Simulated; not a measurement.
Two isomers of C2H7ClOSi: A = `CC(Cl)[SiH2]O`, B = `OCC[SiH2]Cl`.

Computed with an electronic-structure code on PBE0-D4/def2-TZVP structures; ΔE is electronic, products minus reactants. CCSD(T)/CBS adds triple-zeta CCSD(T) − MP2 to the extrapolated MP2 energy (def2 sets, frozen cores). Functionals use def2-TZVPP. B3LYP here is the variant with VWN-RPA as its local correlation; programs differ in this. One conformer a species, not always the lowest.

(1) Which is lower in electronic energy at CCSD(T)/CBS, and by how much? (Best estimate.)

(2) Give E(B) − E(A) in kJ/mol with HF/def2-TZVPP, LDA (SPW92), CCSD(T)/def2-TZVPP, CCSD/def2-TZVPP, B2PLYP, B3LYP-D4, ωB97M-V. (An estimate is asked.)

(3) Does the order hold for the free energy at 298.15 K (harmonic terms from PBE0-D4)? (Best estimate.)

Largest T1 diagnostic: 0.010.

Answers

(1) The calculation gave: A, by 20.8 kJ/mol.

(2) The calculation gave: HF/def2-TZVPP 12.5, LDA (SPW92) 15.8, CCSD(T)/def2-TZVPP 19.3, CCSD/def2-TZVPP 17.6, B2PLYP 19.3, B3LYP-D4 19.3, ωB97M-V 17.2. None reverses the order clearly.

(3) The program gave: Yes: G(B) − G(A) = +23.1 kJ/mol, for one conformer each.

In def2-TZVPP, CCSD(T) changes the Hartree–Fock value by +6.9 kJ/mol (the triples alone add +1.7 kJ/mol) and MP2 changes it by +10.5 kJ/mol. The D4 term adds +3.5 kJ/mol with B3LYP and +1.7 kJ/mol with PBE0; it sums over pairs of atoms, weighted by their polarisabilities, and B3LYP, whose exchange is more repulsive, gets the larger term.

Wall times of runs on species here (12 atoms): PBE0-D4/def2-TZVPP single point (2 runs), 3.3 to 3.6 s each; B97M-V/def2-TZVPP single point (2 runs), 11 to 15 s each; PBE0-D4/def2-TZVP relaxation (2 runs), 22 to 33 s each; PBE0-D4/def2-TZVP vibrational analysis (2 runs), 3.5 to 3.6 min each. They ran on 4 threads of Arm Neoverse V1 or Arm Neoverse V2 (where recorded). Some hosts were shared, so the times are rough. The program was a development build.
